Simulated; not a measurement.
Starting geometry of a relaxation: C3H9Ga (intended: SMILES CC[CH2][GaH2]), all coordinates scaled by 1.20.

```xyz
13

C     -1.1639     1.4062    -0.2699
C     -1.2021    -0.3260     0.2479
C      0.3743    -0.9239     0.8527
Ga     1.9921    -0.7056    -0.9199
H     -2.3778     1.6490    -0.7884
H     -0.8874     2.2501     0.7027
H     -0.3371     1.5757    -1.3233
H     -1.5497    -1.0534    -0.8031
H     -2.0653    -0.4069     1.2530
H      0.7910    -0.4016     1.9745
H      0.2399    -2.2478     1.0158
H      2.7561     1.1594    -0.9989
H      3.4299    -1.9753    -0.9432
```
Charge 0, spin multiplicity 1.

Method: PBE0/def2-TZVP, restricted as run.

After 26 energy evaluations the energy has fallen by 8.56 eV and the intended bonds are there. Against the start, the stretched bonds have shortened, among them C1–H5 (1.34 → 1.09 Å), C1–H6 (1.32 → 1.09 Å), C1–H7 (1.35 → 1.10 Å), C2–H8 (1.32 → 1.10 Å), C2–H9 (1.33 → 1.10 Å), C3–Ga4 (2.41 → 1.98 Å), C3–H10 (1.31 → 1.10 Å), C3–H11 (1.34 → 1.10 Å). The end point (C1): minimum.

Final geometry:
Distances (Å): C1–C2 1.520, C1–H5 1.092, C1–H6 1.094, C1–H7 1.096, C2–C3 1.524, C2–H8 1.096, C2–H9 1.097, C3–Ga4 1.977, C3–H10 1.096, C3–H11 1.099, Ga4–H12 1.577, Ga4–H13 1.575; angles (°): C2–C1–H5 111.8, C2–C1–H6 111.0, C2–C1–H7 111.2, H5–C1–H6 107.7, H5–C1–H7 107.3, H6–C1–H7 107.6, C1–C2–C3 112.7, C1–C2–H8 109.2, C1–C2–H9 108.9, C3–C2–H8 109.9, C3–C2–H9 110.0, H8–C2–H9 105.9, C2–C3–Ga4 115.7, C2–C3–H10 110.7, C2–C3–H11 110.8, Ga4–C3–H10 108.4, Ga4–C3–H11 105.6, H10–C3–H11 105.0, C3–Ga4–H12 120.6, C3–Ga4–H13 120.7, H12–Ga4–H13 118.7.

Another start of this set ends 0.325 eV lower at this level (C[CH2][GaH][CH3]; Cs). Bonds are judged by distance (1.2 times the sum of covalent radii, 1.32 for bridging hydrogen, 1.5 where pieces are held stiffly; atoms across a flat four-ring of two O, N, S or halogen bridges, and doubly bridged s-block atoms, are not joined).
